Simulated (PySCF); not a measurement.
**GeAsH5O3**

The system: GeAsH5O3, a small molecule; neutral, singlet. The structure, one conformer, was relaxed in the gas phase by PBE0-D3(BJ)/def2-SVP. No frequency run checks that it is a minimum.

SMILES: [OH][Ge]([OH])([OH])[AsH2]

| atom | x (Å) | y (Å) | z (Å) |
| --- | --- | --- | --- |
| O1 | -1.491 | -1.169 | -0.304 |
| Ge2 | -0.205 | 0.049 | -0.160 |
| O3 | -0.266 | 0.590 | 1.527 |
| O4 | -0.634 | 1.443 | -1.166 |
| As5 | 1.910 | -0.814 | -0.892 |
| H6 | -2.095 | -0.952 | -1.024 |
| H7 | -0.936 | 0.092 | 2.012 |
| H8 | -1.001 | 2.151 | -0.623 |
| H9 | 2.636 | 0.264 | -0.096 |
| H10 | 1.931 | -1.777 | 0.292 |

Shieldings: GIAO PBE0/pcSseg-2. Shifts are against computed references at the same level: H TMS (σ 31.24 ppm). Core levels by delta-SCF with SCAN, pcX-2 on the ionised atom and pcseg-1 elsewhere, spin-free X2C; from the vacuum level, for chosen atoms.

(1) Give the NMR and core-level values of the distinct atoms.

(2) By CAM-B3LYP/def2-SVPD (TDDFT singlets, Tamm-Dancoff triplets, ionisation by delta-SCF), where does absorption start, and what does vertical ionisation take?

Results:

(1) 
```json
{"atoms": "O1", "bonded to": "1 Ge + 1 H", "σ (ppm)": "251.7", "δ (ppm)": "-", "core level (eV)": "1s 538.07"}
{"atoms": "Ge2", "bonded to": "1 As + 3 O", "σ (ppm)": "1256.8", "δ (ppm)": "-", "core level (eV)": "-"}
{"atoms": "O3", "bonded to": "1 Ge + 1 H", "σ (ppm)": "246.1", "δ (ppm)": "-", "core level (eV)": "1s 538.05"}
{"atoms": "O4", "bonded to": "1 Ge + 1 H", "σ (ppm)": "252.0", "δ (ppm)": "-", "core level (eV)": "1s 538.09"}
{"atoms": "As5", "bonded to": "1 Ge + 2 H", "σ (ppm)": "1930.1", "δ (ppm)": "-", "core level (eV)": "-"}
{"atoms": "H6", "bonded to": "1 O", "σ (ppm)": "29.87", "δ (ppm)": "1.37", "core level (eV)": "-"}
{"atoms": "H7", "bonded to": "1 O", "σ (ppm)": "29.63", "δ (ppm)": "1.61", "core level (eV)": "-"}
{"atoms": "H8", "bonded to": "1 O", "σ (ppm)": "29.83", "δ (ppm)": "1.42", "core level (eV)": "-"}
{"atoms": "H9", "bonded to": "1 As", "σ (ppm)": "28.93", "δ (ppm)": "2.31", "core level (eV)": "-"}
{"atoms": "H10", "bonded to": "1 As", "σ (ppm)": "29.04", "δ (ppm)": "2.20", "core level (eV)": "-"}
```

Values are those of this one static structure; atoms that internal rotation interchanges would show their mean in an NMR spectrum.

(2) The lowest singlet lies at 6.46 eV (f 0.298), the lowest triplet at 5.34 eV; vertical ionisation takes 10.02 eV.

Shieldings and excitations lack spin-orbit coupling, which matters at and next to atoms heavier than Zn.

Cost: 3 timed runs behind this (inputs of 10 atoms) took 21 s to 1.8 min of wall time each, on one thread of Arm Neoverse V2. Among them: PBE0/pcSseg-2 NMR shielding, 59 s; TDDFT CAM-B3LYP/def2-SVPD, 1.8 min. This isn't a like-for-like benchmark. The hosts were shared, so the times are rough.
